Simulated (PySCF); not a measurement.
C$_{8}$H$_{9}$, charge +1, singlet, geometry from GFN2-xTB (a state made from the parent by changing its charge); PySCF with HF/6-31G*.

Here is a job for PySCF.
```python
from pyscf import gto, scf

mol = gto.M(
    atom='''
C    -2.844643    0.046497    0.040606
C    -1.484837    0.022256    0.022423
C    -0.767213   -1.124167   -0.469410
C     0.594768   -1.137059   -0.484735
C     1.338648   -0.029430   -0.018316
C     2.804917   -0.040427   -0.039321
C     0.647402    1.107108    0.466270
C    -0.712654    1.143383    0.491092
H    -3.429111   -0.790144   -0.311220
H    -3.389244    0.903722    0.406597
H    -1.332657   -1.972902   -0.824465
H     1.125854   -2.001671   -0.854636
H     3.211639   -1.015491   -0.292124
H     3.208882    0.298395    0.916414
H     3.162100    0.687178   -0.774959
H     1.221441    1.950962    0.820080
H    -1.237232    2.010986    0.862656
''',
    basis='6-31g*',
    charge=1,
    spin=0,
    verbose=4,
)

mf = scf.RHF(mol)
mf.kernel()
```

Problem. What does PySCF print? Leave out banner, timings and long lists.

Solution. 
```
PySCF version 2.14.0

[INPUT] verbose = 4
[INPUT] num. atoms = 17
[INPUT] num. electrons = 56
[INPUT] charge = 1
[INPUT] spin (= nelec alpha-beta = 2S) = 0
[INPUT] symmetry False subgroup None
[INPUT] Mole.unit = angstrom
[INPUT] Symbol           X                Y                Z      unit          X                Y                Z       unit  Magmom
[...]
nuclear repulsion = 332.638379790246
number of shells = 66
number of NR pGTOs = 252
number of NR cGTOs = 130
basis = 6-31g*
ecp = {}

******** <class 'pyscf.scf.hf.RHF'> ********
method = RHF
initial guess = minao
damping factor = 0
level_shift factor = 0
DIIS = <class 'pyscf.scf.diis.CDIIS'>
diis_start_cycle = 1
diis_space = 8
diis_damp = 0
SCF conv_tol = 1e-09
SCF conv_tol_grad = None
SCF max_cycles = 50
direct_scf = True
direct_scf_tol = 1e-13
Set gradient conv threshold to 3.16228e-05
Initial guess from minao.
init E= -310.400146168762
[...]
cycle= 1 E= -307.808259427425  delta_E= 2.59  |g|= 0.563  |ddm|= 3.81
[...]
cycle= 2 E= -307.920548195467  delta_E= -0.112  |g|= 0.177  |ddm|= 1.08
[...]
cycle= 3 E= -307.930551503193  delta_E= -0.01  |g|= 0.0614  |ddm|= 0.306
[...]
cycle= 4 E= -307.931965246884  delta_E= -0.00141  |g|= 0.0142  |ddm|= 0.113
[...]
cycle= 5 E= -307.93206454177  delta_E= -9.93e-05  |g|= 0.00612  |ddm|= 0.0182
[...]
cycle= 6 E= -307.932101226594  delta_E= -3.67e-05  |g|= 0.00256  |ddm|= 0.0127
[...]
cycle= 7 E= -307.932109584396  delta_E= -8.36e-06  |g|= 0.00123  |ddm|= 0.0071
[...]
cycle= 8 E= -307.932110898579  delta_E= -1.31e-06  |g|= 0.000412  |ddm|= 0.00284
[...]
cycle= 9 E= -307.932111059051  delta_E= -1.6e-07  |g|= 0.000142  |ddm|= 0.00109
[...]
cycle= 10 E= -307.932111080113  delta_E= -2.11e-08  |g|= 8.76e-05  |ddm|= 0.000352
[...]
cycle= 11 E= -307.932111085099  delta_E= -4.99e-09  |g|= 2.15e-05  |ddm|= 0.000222
[...]
cycle= 12 E= -307.932111085517  delta_E= -4.18e-10  |g|= 8.44e-06  |ddm|= 6.46e-05
[...]
Extra cycle  E= -307.932111085551  delta_E= -3.34e-11  |g|= 3.47e-06  |ddm|= 1.69e-05
converged SCF energy = -307.932111085551
```
